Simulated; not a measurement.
Results of a calculation; reference values are marked as such.
Problem. Coulomb parameter of the 4d shell of the molybdenum ion Mo2+ in the model configuration [Kr] 4d3 5s1, as a second difference U = [E(n + 0.25) + E(n - 0.25) - 2 E(n)] / (0.25)^2 with all orbitals relaxed. "Bare": the charge of the atom changes with n. "Screened": the 5s shell takes up the change at fixed total charge, which measures U(4d,4d) + U(5s,5s) - 2 U(4d,5s). Code: a radial shooting solver on a logarithmic mesh with Libxc functionals. Model: Dirac Kohn-Sham, PBE, spin-unpolarised, spherical densities, finite nucleus; open shells are shared between the two j in proportion to 2j + 1; Fermi nuclear charge, rms radius 4.4091 fm. Estimate both.

Solution. U(bare) = 11.805 eV, U(screened by 5s) = 1.514 eV.

Timing: 5 timed runs behind this took 0.12 to 0.13 s of wall time each (median 0.13 s), on one thread (processor not recorded).
